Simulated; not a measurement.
The numbers below are computed, except where a source is named.
Ionisation ladder of neon, from Ne I to Ne IV. Each ion is in the ground configuration listed by NIST, and IE = E(next ion) - E(this ion). Code: a radial shooting solver on a logarithmic mesh with Libxc functionals. Model: scalar-relativistic Kohn-Sham, LDA (Slater exchange, Perdew-Wang correlation), spin-polarised, spherical densities, finite nucleus; open shells are filled with parallel spins first; Fermi nuclear charge, rms radius 3.0055 fm.

species,configuration,"IE, Delta-SCF (eV)",-e(HOMO) (eV),HOMO,<r> HOMO (bohr),"IE, NIST (eV)",kind,error (eV)
Ne I,[Ne],22.167,13.534,2p,0.981,21.565,exp.,+0.602
Ne II,[He] 2s2 2p5,41.568,31.375,2p down,0.893,40.963,exp.,+0.605
Ne III,[He] 2s2 2p4,63.492,52.190,2p down,0.827,63.423,exp.,+0.069
Ne IV,[He] 2s2 2p3,97.646,83.728,2p up,0.744,97.190,semi-emp.,+0.456

Reference values: NIST Atomic Spectra Database (exp. = measured, semi-emp. = semi-empirical, theory = theoretical value adopted there). The ionisation energy per charge of the ion left behind rises most, in proportion, at Ne IV ([He] 2s2 2p3), from 21.164 to 24.411 eV. Against the entries that are not theoretical the mean signed error is +1.2 % and the largest +2.8 %. Open shells are spherical and high-spin; term and fine-structure splittings are not resolved.

Run times: 5 timed runs behind this took 0.06 to 3.6 s of wall time each (median 0.07 s), on one thread (processor not recorded).
